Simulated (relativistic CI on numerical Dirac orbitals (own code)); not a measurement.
Radial parameters of Db LXXXVI

These numbers are calculated, not measured: Dirac-Coulomb-Breit CI, separate exchange-only KLI orbitals for each configuration, model QED (radiative potential, 1s self-energy scaled to tabulated hydrogen-like ionisation energies), unscaled Slater integrals (own radial code, finite nucleus).

Slater integrals F^k, G^k are unscaled and averaged over j, outside the closed core [Ne]; ζ comes from projecting the Hamiltonian with its Breit term on Σ l·s of the shell.

- 3s2.3p6.3d2: F^2(3d,3d) = 940680, F^4(3d,3d) = 608050, ζ(3d) = 1.241e+06 cm⁻¹; <r>(3d) = 0.1086, <r^2>(3d) = 0.01366 (bohr units).
- 3s2.3p5.3d3: ζ(3p) = 1.0774e+07, F^2(3d,3d) = 940090, F^4(3d,3d) = 607660, F^2(3p,3d) = 817640, G^1(3p,3d) = 865700, G^3(3p,3d) = 576550, ζ(3d) = 1.2354e+06 cm⁻¹; <r>(3p) = 0.1183, <r^2>(3p) = 0.01642, <r>(3d) = 0.1087, <r^2>(3d) = 0.01367 (bohr units).
- 3s.3p6.3d3: F^2(3d,3d) = 940010, F^4(3d,3d) = 607600, G^2(3s,3d) = 725580, ζ(3d) = 1.2399e+06 cm⁻¹; <r>(3s) = 0.1144, <r^2>(3s) = 0.01513, <r>(3d) = 0.1087, <r^2>(3d) = 0.01367 (bohr units).

Question: Give the Racah parameters of the d shell in 3s2.3p6.3d2.

Answer: B = F²/49 − 5F⁴/441 = 12304 cm⁻¹ and C = 35F⁴/441 = 48258 cm⁻¹.

Averages of the first 10 configurations, taken without configuration mixing, which lowers the lowest level and can move excited configurations by several eV; other configurations of the list can lie among them:

```
 Configuration  Parity  States  Average energy above the lowest level (eV)
   3s2.3p6.3d2    even      45                                       471.5
   3s2.3p5.3d3     odd     720                                      1824.0
    3s.3p6.3d3    even     240                                      3557.6
 3s2.3p6.3d.4s    even      20                                      4785.5
 3s2.3p6.3d.4p     odd      60                                      5457.6
 3s2.3p6.3d.4d    even     100                                      6003.3
3s2.3p5.3d2.4s     odd     540                                      6123.5
 3s2.3p6.3d.4f     odd     140                                      6267.4
3s2.3p5.3d2.4p    even    1620                                      6796.3
   3s2.3p6.4s2    even       1                                      9158.0
```

Timing: the calculation behind this needed 1.2 s (wall time) on one thread of Arm Neoverse V1. The host was shared, so the time is rough.
